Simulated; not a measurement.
Stepwise reaction of `C[O][Y]([CH3])[O]C` with hydrogen fluoride, as a gas-phase model of exchange steps in deposition or etching. ΔE in kJ/mol.

Computed with an electronic-structure code on PBE0-D4/def2-TZVP structures; ΔE is electronic, products minus reactants. CCSD(T)/CBS adds triple-zeta CCSD(T) − MP2 to the extrapolated MP2 energy (def2 sets, frozen cores). This one scheme is used for every species. Functionals use def2-TZVPP. B3LYP here is the variant with VWN-RPA as its local correlation; programs differ in this. Elements past krypton have def2 core potentials. For Y outer-core shells are correlated without core-valence functions, which leaves a few kJ/mol of doubt a bond. Each species was taken in one conformer, which may not be the lowest.

| step | reaction | PBE-D4 | B3LYP-D4 | ωB97M-V | CCSD(T)/CBS |
| --- | --- | --- | --- | --- | --- |
| 1 | `C[O][Y]([CH3])[O]C` + H–F → `C[O][Y]([CH3])[F]` + CH₃OH | -56.7 | -56.0 | -56.6 | -49.3 |
| 2 | `C[O][Y]([CH3])[F]` + H–F → `[CH3][Y]([F])[F]` + CH₃OH | -53.9 | -52.9 | -53.9 | -47.0 |

Task: By hand: ΔE of the 2 steps together at CCSD(T)/CBS.

Result: (-49.3) + (-47.0) = -96.3 kJ/mol, or -48.1 kJ/mol a step.

In ΔE the steps differ by no more than 2.3 kJ/mol. All are downhill at CCSD(T)/CBS. PBE-D4 differs from CCSD(T)/CBS by -7.4 to -6.9 kJ/mol a step. Isolated molecules leave out the surface, adducts and barriers. Largest T1 diagnostic: 0.015.

Wall times of runs on species here (2 to 15 atoms): PBE0-D4/def2-TZVPP single point (5 runs), 0.15 to 1.8 s each on 2 to 4 threads, plus one NVIDIA H100 GPU for one of the runs; PBE0-D4/def2-TZVP vibrational analysis (4 runs), 1.2 to 81 s each on 2 to 4 threads. The processor was AMD EPYC 7R13 (where recorded). Some hosts and some GPUs were shared with other jobs. The program was a development build.
